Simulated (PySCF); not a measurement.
Input for PySCF:
```python
from pyscf import gto, scf, dft

mol = gto.Mole()
mol.atom = '''
    S    -1.458793    0.087197    0.139066
    C    -0.017193   -0.124188   -0.584844
    S     1.465240   -0.040627    0.080250
'''
mol.basis = '3-21g'
mol.charge = 0
mol.spin = 2
mol.verbose = 4
mol.build()

mf = dft.UKS(mol)
mf.xc = 'm062x'
mf.kernel()
mf.analyze()
```

Q: What is the computed dipole moment (M062X/3-21G in PySCF)?

A: 0.74 D

Q: Estimate the HOMO energy that M062X/3-21G returns for this input.

A: -7.38 eV

Q: Predict the <S^2> from M062X/3-21G.

A: 2.003

These values belong to the state on which the SCF converged, which isn't shown to be the lowest.
